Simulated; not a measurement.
Reactions of Br$_{2}$Cl$_{2}$Si, SMILES `Cl[Si](Cl)(Br)Br`.

Gas-phase electronic energies from the program, PBE0-D4/def2-TZVP geometries. CCSD(T)/CBS adds triple-zeta CCSD(T) − MP2 to the extrapolated MP2 energy (def2 sets, frozen cores). This one scheme is used for every species. Functionals use def2-TZVPP. def2 core potentials past Kr. For Br, Ge, In outer-core shells are correlated without core-valence functions, which leaves a few kJ/mol of doubt a bond. Scalar relativity is left out up to krypton. Each species was taken in one conformer, which may not be the lowest.

```json
{"reaction": "`Cl[Si](Cl)(Br)Br` + `SB(S)Cl` → `Cl[Si](Cl)(Cl)Br` + `SB(S)Br`", "CCSD(T)/CBS(def2) (eV)": "0.00"}
{"reaction": "`Cl[Si](Cl)(Br)Br` + `[CH3][Ge]([OH])([F])[F]` → `O[Si](Cl)(Br)Br` + `[CH3][Ge]([F])([F])[Cl]`", "CCSD(T)/CBS(def2) (eV)": "-0.41"}
{"reaction": "`Cl[Si](Cl)(Br)Br` + `O[Si](O)(F)Cl` → `F[Si](Cl)(Br)Br` + `O[Si](O)(Cl)Cl`", "CCSD(T)/CBS(def2) (eV)": "0.06"}
{"reaction": "`Cl[Si](Cl)(Br)Br` + `OB(Cl)Cl` → `O[Si](Cl)(Br)Br` + `ClB(Cl)Cl`", "CCSD(T)/CBS(def2) (eV)": "0.42"}
{"reaction": "`Cl[Si](Cl)(Br)Br` + `[CH3][In]([Br])[Br]` → `Cl[Si](Br)(Br)Br` + `[CH3][In]([Cl])[Br]`", "CCSD(T)/CBS(def2) (eV)": "?"}
{"reaction": "`Cl[Si](Cl)(Br)Br` + `[CH3][In]([OH])[F]` → `F[Si](Cl)(Br)Br` + `[CH3][In]([OH])[Cl]`", "CCSD(T)/CBS(def2) (eV)": "?"}
```

Question: Fill in the missing values. (An estimate is asked.)

Answer: the program gave: `Cl[Si](Cl)(Br)Br` + `[CH3][In]([Br])[Br]` → `Cl[Si](Br)(Br)Br` + `[CH3][In]([Cl])[Br]`: +0.24 eV; `Cl[Si](Cl)(Br)Br` + `[CH3][In]([OH])[F]` → `F[Si](Cl)(Br)Br` + `[CH3][In]([OH])[Cl]`: -1.07 eV.

Largest T1 diagnostic: 0.016, for `[CH3][In]([OH])[F]`.

Wall times of runs on species here (4 to 9 atoms): PBE0-D4/def2-TZVPP single point (17 runs), 1 to 13 s each on 2 to 4 threads; PBE0-D4/def2-TZVP vibrational analysis (16 runs), 16 s to 3.6 min each on 2 to 4 threads, plus one NVIDIA H100 GPU for one of the runs. They ran on various AMD EPYC and Arm Neoverse processors (where recorded). Some hosts and some GPUs were shared, and the program was a development build.
